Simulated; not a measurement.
Ga2+, configuration [Ar] 3d10 4s0.75 4d0.25 (fractional occupations, a model configuration).

Calculated with a radial shooting solver on a logarithmic mesh with Libxc functionals: scalar-relativistic Kohn-Sham, B86b exchange with PBE correlation, spin-polarised, spherical densities, finite nucleus; open shells are filled with parallel spins first; Fermi nuclear charge, rms radius 3.9973 fm.

Energy parts (hartree):
total: -1943.16279
kinetic: 1976.22928
electron-nucleus: -4659.69840
Hartree: 815.66436
exchange-correlation: -75.35803

Orbitals (lengths in bohr, moments of r in powers of bohr; r(90%) holds 90 % of the orbital's charge):
orbital	occ.	eigenvalue (hartree)	<1/r>	r(90%)
1s up	1	-376.8203	31.30	0.0868
1s down	1	-376.8185	31.30	0.0868
2s up	1	-47.18892	6.847	0.337
2s down	1	-47.18835	6.847	0.337
2p up	3	-41.18114	6.715	0.312
2p down	3	-41.18035	6.715	0.312
3s up	1	-6.24248	2.183	0.977
3s down	1	-6.24008	2.184	0.976
3p up	3	-4.43193	2.029	1.05
3p down	3	-4.42872	2.030	1.05
3d up	5	-1.49829	1.657	1.37
3d down	5	-1.49047	1.666	1.36
4s up	0.75	-1.01160	0.6340	3.04
4s down	0	-0.96394	0.6398	3.02
4d up	0.25	-0.34041	0.3229	6.00

The highest occupied level is 4d up at -9.263 eV. The configuration is held as typed, so some empty levels lie below it. The spin density at the nucleus is 13.33 e/bohr^3 (1s 0.09, 2s 0.06, 3s -0.11, 4s 13.30). Spin moment in Bohr magnetons: 1. The density falls to 0.001 e/bohr^3 at r = 3.44 bohr. Summed over all electrons, <r^2> = 20.98 bohr^2, which gives a Langevin (diamagnetic) susceptibility term of -16.6 x 10^-6 cm^3/mol.

The run behind this took 0.18 s on one thread (processor not recorded).
